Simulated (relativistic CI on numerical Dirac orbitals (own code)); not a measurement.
# Calculated levels, Am⁸⁵⁺

These numbers are calculated, not measured: Dirac-Coulomb-Breit CI, orbitals from a KLI potential per configuration, a model potential for QED, unscaled Slater integrals (own radial code, finite nucleus).

Configuration list (outside the closed core 1s2): 2s2 2p6, 2s2 2p5 3s, 2s2 2p5 3p, 2s2 2p5 3d, 2s 2p6 3s, 2s 2p6 3p, 2s 2p6 3d, 2s2 2p5 4s, 2s2 2p5 4p, 2s2 2p5 4d, 2s2 2p5 4f, 2s2 2p4 3s2, 2s2 2p4 3s 3p, 2s2 2p4 3s 3d, 2s2 2p4 3p2, 2s2 2p4 3p 3d. Levels of other configurations are missing.

| No. | Configuration | Term | J | E (eV) | % | Next component (%) | jj configuration (%) |
| --- | --- | --- | --- | --- | --- | --- | --- |
| 1 | 2s2 2p6 | 1S | 0 | 0.0 | 100 |  | closed (100) |
| 2 | 2s2 2p5 3s | 3P° | 2 | 13664.5 | 100 |  | 2p3/2^3 3s (100) |
| 3 | 2s2 2p5 3s | 1P° | 1 | 13676.9 | 66 | 33 3P° | 2p3/2^3 3s (100) |
| 4 | 2s2 2p5 3p | 3D | 2 | 13891.8 | 50 | 33 1D | 2p3/2^3 3p1/2 (100) |
| 5 | 2s2 2p5 3p | 3P | 1 | 13891.8 | 50 | 30 3S | 2p3/2^3 3p1/2 (100) |
| 6 | 2s2 2p5 3p | 3D | 3 | 15175.9 | 100 |  | 2p3/2^3 3p3/2 (100) |
| 7 | 2s2 2p5 3p | 1P | 1 | 15177.4 | 56 | 37 3S | 2p3/2^3 3p3/2 (100) |
| 8 | 2s2 2p5 3p | 3P | 2 | 15195.4 | 67 | 33 1D | 2p3/2^3 3p3/2 (100) |
| 9 | 2s2 2p5 3p | 1S | 0 | 15278.5 | 65 | 35 3P | 2p3/2^3 3p3/2 (100) |
| 10 | 2s2 2p5 3d | 3P° | 0 | 15395.6 | 100 |  | 2p3/2^3 3d3/2 (100) |
| 11 | 2s2 2p5 3d | 3F° | 3 | 15404.9 | 54 | 40 1F° | 2p3/2^3 3d3/2 (100) |
| 12 | 2s2 2p5 3d | 3P° | 1 | 15408.4 | 60 | 37 3D° | 2p3/2^3 3d3/2 (99) |
| 13 | 2s2 2p5 3d | 3D° | 2 | 15419.0 | 54 | 19 1D° | 2p3/2^3 3d3/2 (100) |
| 14 | 2s2 2p5 3d | 3F° | 4 | 15673.8 | 100 |  | 2p3/2^3 3d5/2 (100) |
| 15 | 2s2 2p5 3d | 1D° | 2 | 15685.2 | 47 | 42 3P° | 2p3/2^3 3d5/2 (100) |
| 16 | 2s2 2p5 3d | 3D° | 3 | 15698.5 | 71 | 27 1F° | 2p3/2^3 3d5/2 (100) |
| 17 | 2s2 2p5 3d | 1P° | 1 | 15735.4 | 62 | 24 3P° | 2p3/2^3 3d5/2 (99) |
| 18 | 2s2 2p5 3s | 3P° | 0 | 18251.3 | 100 |  | 2p1/2 2p3/2^4 3s (100) |
| 19 | 2s2 2p5 3s | 3P° | 1 | 18254.4 | 66 | 33 1P° | 2p1/2 2p3/2^4 3s (100) |
| 20 | 2s2 2p5 3p | 3D | 1 | 18466.5 | 74 | 22 1P | 2p1/2 2p3/2^4 3p1/2 (100) |
| 21 | 2s2 2p5 3p | 3P | 0 | 18545.1 | 65 | 35 1S | 2p1/2 2p3/2^4 3p1/2 (100) |
| 22 | 2s 2p6 3s | 3S | 1 | 18982.6 | 100 |  | 2s 3s (100) |
| 23 | 2s 2p6 3s | 1S | 0 | 19039.6 | 100 |  | 2s 3s (100) |
| 24 | 2s 2p6 3p | 3P° | 1 | 19211.3 | 67 | 33 1P° | 2s 3p1/2 (100) |
| 25 | 2s 2p6 3p | 3P° | 0 | 19213.9 | 100 |  | 2s 3p1/2 (100) |
| 26 | 2s2 2p5 3p | 3D | 2 | 19768.5 | 50 | 33 1D | 2p1/2 2p3/2^4 3p3/2 (100) |
| 27 | 2s2 2p5 3p | 3P | 1 | 19770.0 | 50 | 29 3S | 2p1/2 2p3/2^4 3p3/2 (100) |
| 28 | 2s2 2p5 4s | 3P° | 2 | 19844.3 | 100 |  | 2p3/2^3 4s (100) |
| 29 | 2s2 2p5 4s | 1P° | 1 | 19848.8 | 67 | 33 3P° | 2p3/2^3 4s (100) |
| 30 | 2s2 2p5 4p | 3D | 2 | 19936.7 | 50 | 33 1D | 2p3/2^3 4p1/2 (100) |
| 31 | 2s2 2p5 4p | 3P | 1 | 19937.2 | 50 | 30 3S | 2p3/2^3 4p1/2 (100) |
| 32 | 2s2 2p5 3d | 3F° | 2 | 19994.2 | 75 | 20 1D° | 2p1/2 2p3/2^4 3d3/2 (100) |
| 33 | 2s2 2p5 3d | 3D° | 1 | 20021.3 | 50 | 34 1P° | 2p1/2 2p3/2^4 3d3/2 (100) |
| 34 | 2s2 2p5 3d | 3P° | 2 | 20273.2 | 47 | 36 3D° | 2p1/2 2p3/2^4 3d5/2 (100) |
| 35 | 2s2 2p5 3d | 3F° | 3 | 20276.6 | 44 | 33 1F° | 2p1/2 2p3/2^4 3d5/2 (100) |
| 36 | 2s2 2p5 4p | 3D | 3 | 20463.7 | 100 |  | 2p3/2^3 4p3/2 (100) |
| 37 | 2s2 2p5 4p | 1P | 1 | 20464.7 | 56 | 37 3S | 2p3/2^3 4p3/2 (100) |
| 38 | 2s2 2p5 4p | 3P | 2 | 20471.1 | 67 | 33 1D | 2p3/2^3 4p3/2 (100) |
| 39 | 2s2 2p5 4p | 1S | 0 | 20499.4 | 66 | 34 3P | 2p3/2^3 4p3/2 (100) |
| 40 | 2s 2p6 3p | 3P° | 2 | 20503.3 | 99 |  | 2s 3p3/2 (99) |
| 41 | 2s 2p6 3p | 1P° | 1 | 20511.7 | 66 | 33 3P° | 2s 3p3/2 (99) |
| 42 | 2s2 2p5 4d | 3P° | 0 | 20547.5 | 100 |  | 2p3/2^3 4d3/2 (100) |
| 43 | 2s2 2p5 4d | 3F° | 3 | 20550.6 | 53 | 40 1F° | 2p3/2^3 4d3/2 (100) |
| 44 | 2s2 2p5 4d | 3P° | 1 | 20552.3 | 58 | 37 3D° | 2p3/2^3 4d3/2 (99) |
| 45 | 2s2 2p5 4d | 3D° | 2 | 20555.8 | 54 | 19 1D° | 2p3/2^3 4d3/2 (100) |
| 46 | 2s2 2p5 4d | 3F° | 4 | 20667.0 | 100 |  | 2p3/2^3 4d5/2 (100) |
| 47 | 2s2 2p5 4d | 1D° | 2 | 20671.4 | 47 | 42 3P° | 2p3/2^3 4d5/2 (100) |
| 48 | 2s2 2p5 4d | 3D° | 3 | 20676.1 | 71 | 27 1F° | 2p3/2^3 4d5/2 (100) |
| 49 | 2s2 2p5 4d | 1P° | 1 | 20689.8 | 62 | 25 3P° | 2p3/2^3 4d5/2 (99) |
| 50 | 2s2 2p5 4f | 3D | 1 | 20693.4 | 66 | 34 2s 2p6 3d 3D | 2p3/2^3 4f5/2 (66) |
| 51 | 2s2 2p5 4f | 3F | 2 | 20704.8 | 35 | 34 3D | 2p3/2^3 4f5/2 (73) |
| 52 | 2s2 2p5 4f | 3G | 4 | 20712.1 | 53 | 44 1G | 2p3/2^3 4f5/2 (100) |
| 53 | 2s2 2p5 4f | 3F | 3 | 20716.9 | 50 | 23 1F | 2p3/2^3 4f5/2 (100) |
| 54 | 2s 2p6 3d | 3D | 2 | 20744.8 | 46 | 25 1D | 2s 3d3/2 (71) |
| 55 | 2s 2p6 3d | 3D | 1 | 20749.0 | 66 | 34 2s2 2p5 4f 3D | 2s 3d3/2 (66) |
| 56 | 2s2 2p5 4f | 3G | 5 | 20765.1 | 100 |  | 2p3/2^3 4f7/2 (100) |
| 57 | 2s2 2p5 4f | 1D | 2 | 20767.1 | 55 | 38 3D | 2p3/2^3 4f7/2 (97) |
| 58 | 2s2 2p5 4f | 1F | 3 | 20767.7 | 44 | 40 3D | 2p3/2^3 4f7/2 (99) |
| 59 | 2s2 2p5 4f | 3F | 4 | 20770.2 | 72 | 23 1G | 2p3/2^3 4f7/2 (100) |
| 60 | 2s 2p6 3d | 3D | 3 | 21003.0 | 99 |  | 2s 3d5/2 (99) |
| 61 | 2s 2p6 3d | 1D | 2 | 21022.8 | 64 | 36 3D | 2s 3d5/2 (99) |
| 62 | 2s2 2p5 4s | 3P° | 0 | 24436.0 | 100 |  | 2p1/2 2p3/2^4 4s (100) |
| 63 | 2s2 2p5 4s | 3P° | 1 | 24436.6 | 67 | 33 1P° | 2p1/2 2p3/2^4 4s (100) |
| 64 | 2s2 2p5 4p | 3D | 1 | 24523.7 | 74 | 22 1P | 2p1/2 2p3/2^4 4p1/2 (100) |
| 65 | 2s2 2p5 4p | 3P | 0 | 24550.4 | 66 | 34 1S | 2p1/2 2p3/2^4 4p1/2 (100) |
| 66 | 2s2 2p5 4p | 3D | 2 | 25057.0 | 50 | 33 1D | 2p1/2 2p3/2^4 4p3/2 (100) |
| 67 | 2s2 2p5 4p | 3P | 1 | 25057.4 | 50 | 30 3S | 2p1/2 2p3/2^4 4p3/2 (100) |
| 68 | 2s2 2p5 4d | 3F° | 2 | 25142.3 | 75 | 20 1D° | 2p1/2 2p3/2^4 4d3/2 (100) |
| 69 | 2s2 2p5 4d | 3D° | 1 | 25152.8 | 50 | 34 1P° | 2p1/2 2p3/2^4 4d3/2 (100) |
| 70 | 2s2 2p5 4d | 3P° | 2 | 25263.1 | 48 | 36 3D° | 2p1/2 2p3/2^4 4d5/2 (100) |

Energies count from the lowest computed level; ° marks odd parity. Filled j subshells are mostly left out of the jj labels.

The mean weight of the leading LS term, summed over parents, in these 70 levels is 68 %, and that of the leading jj configuration (from the same eigenvectors) 98 %, so the LS labels are nominal.

At this charge energies of transitions that change n are usually good to better than 1 %, and those within a shell (Δn = 0) to a few per cent.

LS names give the leading component of a level, which can be under half, so a name can repeat, a term be missing and a line seem to break the LS rules.

Timing: the calculation behind this took 0.85 s of wall time on one thread (processor not recorded).
